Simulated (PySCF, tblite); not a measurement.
Isomers of C3H9FSSi. All values are computed: GFN2-xTB (tblite) harmonic vibrations without scaling, gas phase. Against measured fundamentals such values can be off by several per cent, at times by over 20. Modes of hydrogen on silicon and sulfur can be 10 to 20 % off. One conformer each.

Electronic energies: PBE0/pcSseg-1 single points on the GFN2-xTB geometries (PySCF, gas phase).

```csv
SMILES,"electronic energy, lowest = 0 (kJ/mol)"
C[Si](C)(S)CF,124.9
CC[Si@@H](F)SC,0.0
FCSCC[SiH3],301.4
CS[C@](C)(F)[SiH3],303.0
```

Q: How do GFN2-xTB zero-point energies change the relative energies?

A: 
| SMILES | ZPE (kJ/mol) | of it from modes above 1550 cm⁻¹ | electronic (kJ/mol) | with ZPE, lowest = 0 (kJ/mol) | lowest mode (cm⁻¹) | rings |
| --- | --- | --- | --- | --- | --- | --- |
| CC[Si@@H](F)SC | 301.7 | 158.8 | 0.0 | 0.0 | 41 | 0 |
| C[Si](C)(S)CF | 292.8 | 159.2 | 124.9 | 116.0 | 48 | 0 |
| FCSCC[SiH3] | 286.6 | 147.5 | 301.4 | 286.3 | 54 | 0 |
| CS[C@](C)(F)[SiH3] | 282.6 | 150.3 | 303.0 | 283.9 | 60 | 0 |

The zero-point energies span 19.1 kJ/mol, from `CS[C@](C)(F)[SiH3]` to `CC[Si@@H](F)SC`. The lowest isomer stays, but the order above it changes.

Q: And how do the electronic energies of GFN2-xTB itself compare?

A: `CC[Si@@H](F)SC` 0.0; `C[Si](C)(S)CF` 195.6; `FCSCC[SiH3]` 239.4; `CS[C@](C)(F)[SiH3]` 233.8 kJ/mol, lowest = 0. Against the energies above, taken from the same isomer `CC[Si@@H](F)SC`, the largest difference is 70.7 kJ/mol.

Q: What do entropy and thermal enthalpy add at 298.15 K and 1 bar (rigid rotor, harmonic oscillator, one conformer each)?

A: 
```csv
SMILES,point group,symmetry number,S (J/(mol K)),H − H(0) (kJ/mol),ZPE + H − H(0) − TS (kJ/mol)
CC[Si@@H](F)SC,C1,1,411.8,28.03,207.0
C[Si](C)(S)CF,Cs,1,426.7,30.43,196.0
FCSCC[SiH3],C1,1,392.6,26.05,195.6
CS[C@](C)(F)[SiH3],C1,1,399.2,28.10,191.7
```

Wall times with 15 atoms in the input: PBE0/pcSseg-1 NMR shielding in PySCF (4 runs), 25 to 45 s each. They ran on one thread of Arm Neoverse N1 or Intel Xeon. The hosts were shared, so the times are rough.
